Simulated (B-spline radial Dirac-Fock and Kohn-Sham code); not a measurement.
# X-ray scattering factor of Ra⁶³⁺

System: radium as Ra⁶³⁺, [Ar] 3d7.

Input of the calculation (task.json; shells as n, l, electrons):

```json
{"items": [{
  "Z": 88,
  "q": 63,
  "cfg": [[1, 0, 2], [2, 0, 2], [2, 1, 6], [3, 0, 2], [3, 1, 6], [3, 2, 7]],
  "A": 226,
  "rrms": 5.7211,
  "do": ["scatter"],
  "s": [0.0, 0.05, 0.1, 0.15, 0.2, 0.25, 0.3, 0.35, 0.4, 0.45, 0.5, 0.6, 0.7, 0.8, 0.9, 1.0, 1.1, 1.2, 1.4, 1.6, 1.8, 2.0, 2.5, 3.0, 3.5, 4.0, 5.0, 6.0],
  "pz": [0, 0.1, 0.2, 0.3, 0.4, 0.5, 0.6, 0.8, 1.0, 1.2, 1.4, 1.6, 1.8, 2.0, 2.5, 3.0, 4.0, 5.0, 7.0, 10.0, 15.0, 20.0, 30.0, 40.0, 60.0, 100.0],
  "hv_scatter": [1000, 5000, 17479.3, 30000, 50000, 100000, 200000, 1000000]
}]}
```

Run with: `python xray_run.py task.json out`

Method: configuration-average Dirac-Fock orbitals. Computed with a radial atomic solver. f₀ is the Fourier transform of the spherical electron density, S the Waller-Hartree incoherent function, and s = sin θ/λ. The electron scattering factor follows from the Mott-Bethe formula f_e = 0.023934 Å⁻¹·(Z − f₀)/s².

| s (Å⁻¹) | f₀ | S | f_e (Å) |
| --- | --- | --- | --- |
| 0 | 25.000 | 0.000 | – |
| 0.05 | 24.993 | 0.007 | 603.208 |
| 0.1 | 24.970 | 0.026 | 150.856 |
| 0.15 | 24.933 | 0.060 | 67.086 |
| 0.2 | 24.881 | 0.106 | 37.767 |
| 0.25 | 24.815 | 0.165 | 24.196 |
| 0.3 | 24.734 | 0.236 | 16.825 |
| 0.35 | 24.638 | 0.320 | 12.380 |
| 0.4 | 24.529 | 0.417 | 9.494 |
| 0.45 | 24.406 | 0.525 | 7.516 |
| 0.5 | 24.270 | 0.645 | 6.101 |
| 0.6 | 23.958 | 0.918 | 4.258 |
| 0.7 | 23.596 | 1.233 | 3.146 |
| 0.8 | 23.188 | 1.585 | 2.424 |
| 0.9 | 22.738 | 1.971 | 1.928 |
| 1 | 22.250 | 2.387 | 1.574 |
| 1.1 | 21.727 | 2.828 | 1.311 |
| 1.2 | 21.175 | 3.291 | 1.111 |
| 1.4 | 19.999 | 4.262 | 0.830 |
| 1.6 | 18.760 | 5.269 | 0.647 |
| 1.8 | 17.491 | 6.284 | 0.521 |
| 2 | 16.225 | 7.284 | 0.429 |
| 2.5 | 13.247 | 9.619 | 0.286 |
| 3 | 10.748 | 11.632 | 0.205 |
| 3.5 | 8.832 | 13.314 | 0.155 |
| 4 | 7.457 | 14.712 | 0.120 |
| 5 | 5.843 | 16.887 | 0.079 |
| 6 | 4.966 | 18.507 | 0.055 |

f₀ starts at the number of electrons, 25, and has fallen to half at s ≈ 2.65 Å⁻¹. The sum of ⟨r²⟩ over the electrons is 0.4047 bohr². For an ion f_e diverges as s goes to zero, because of the net charge.
